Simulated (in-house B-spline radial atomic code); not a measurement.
## Ionising the actinium ion Ac⁸⁺ with different functionals

Computed with a B-spline radial code for spherical atoms: four-component Dirac-Coulomb Hamiltonian, Fermi nucleus of rms radius 5.66974 fm, spin-restricted, spherical fractional occupations for the functionals, and exact exchange of hybrids averaged over the configuration. The ionisation energy is the difference of two self-consistent energies, [Xe] 4f14 5d10 6s2 6p1 → [Xe] 4f14 5d10 6s2, without Breit or QED terms; ε is the level of the shell that loses the electron (mean over j). The electron is taken from both j subshells in proportion to 2j + 1, so the result is a j average, not the step between ground levels.

| method | rung | ΔSCF (eV) | -ε(6p) (eV) |
| --- | --- | --- | --- |
| BHandHLYP | global hybrid | ? | ? |
| B97-1 | global hybrid | 108.67 | 103.57 |
| CAM-B3LYP | range-separated hybrid | 109.15 | 105.74 |
| wB97X | range-separated hybrid | ? | ? |

What does BHandHLYP give?

ΔSCF 108.93 eV, and -ε(6p) = 105.72 eV.

What does wB97X give?

ΔSCF 108.56 eV, and -ε(6p) = 106.51 eV.

Among the functionals, which spreads more, the ΔSCF values or the orbital energies?

The orbital energies: ΔSCF values span about 0.59 eV and the orbital energies 2.94 eV; here energy differences depend much less on the functional than eigenvalues do.

How do they compare with the NIST value?

NIST lists 114 eV ± 2.2 (tabulated theory, ground level to ground level). Errors run from -5.34 to -4.75 eV. The correlated functionals all miss on the same side by more than they spread, so the cause is common to them (Breit-QED terms, spin polarisation, the choice among j levels, multiplet and fine-structure energies, or a listed next ion that isn't the cheapest removal here) and closeness doesn't rank the functionals.

Run times: 4 timed runs behind this took 4.1 to 14 s of wall time each, on one thread (processor not recorded).
